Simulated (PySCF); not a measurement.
## Lu(CH3)3: from a saddle point downhill

PySCF 2.14.0, RKS PBE0, Lu lcecp-1-SVP with ECP60, C def2-SVP, H def2-SVP; non-relativistic Hamiltonian with scalar-relativistic core potentials where named; density fitting; no spin-orbit coupling. Relaxed within the symmetry of its start, the geometry (C3h) is

```xyz
13

Lu    0.0000    0.0000    0.0000
C     2.3387   -0.0079    0.0000
H     2.7720    0.5125   -0.8778
H     2.7720    0.5125    0.8778
H     2.7830   -1.0223    0.0000
C    -1.1625    2.0293    0.0000
H    -1.8299    2.1444   -0.8778
H    -1.8299    2.1444    0.8778
H    -0.5062    2.9212    0.0000
C    -1.1762   -2.0214    0.0000
H    -0.9422   -2.6569   -0.8778
H    -0.9422   -2.6569    0.8778
H    -2.2768   -1.8990    0.0000
```

and its lowest harmonic modes are -64, -57, -57, -43, 96, 96 cm⁻¹ (negative: unstable). It was moved along the lowest mode and relaxed again, within the group C3 that the move left.

**Question.** Where does it end, and how much lower?

**Answer.** In C3, 0.043 eV lower, after 15 steps:
```xyz
13

Lu    0.0000    0.0000   -0.6786
C     2.2204   -0.0036   -0.0067
H     2.9480    0.2898   -0.7895
H     2.3745    0.7107    0.8257
H     2.5487   -0.9930    0.3666
C    -1.1071    1.9247   -0.0067
H    -1.7250    2.4082   -0.7895
H    -1.8027    1.7010    0.8257
H    -0.4143    2.7037    0.3666
C    -1.1133   -1.9211   -0.0067
H    -1.2231   -2.6980   -0.7895
H    -0.5718   -2.4117    0.8257
H    -2.1343   -1.7107    0.3666
```

**Question.** How do the contacts change?

**Answer.** 
| contact | saddle (Å) | end (Å) |
| --- | --- | --- |
| Lu1–C2 (CH3) | 2.339 | 2.320 |
| Lu1–C6 (CH3) | 2.339 | 2.320 |
| Lu1–C10 (CH3) | 2.339 | 2.320 |


No frequency check is given for the end, and other unstable modes may remain.

An lcecp potential fixes the number of 4f electrons, so in runs with it no electron can move into or out of that shell.

State: singlet in the valence, with the 4f electrons in the core potential.

Time and hardware: 3 timed runs behind this (inputs of 13 atoms) needed 73 s to 3.3 min of wall time each, on 2 threads of Arm Neoverse V2. The hosts were shared, so the times are rough.
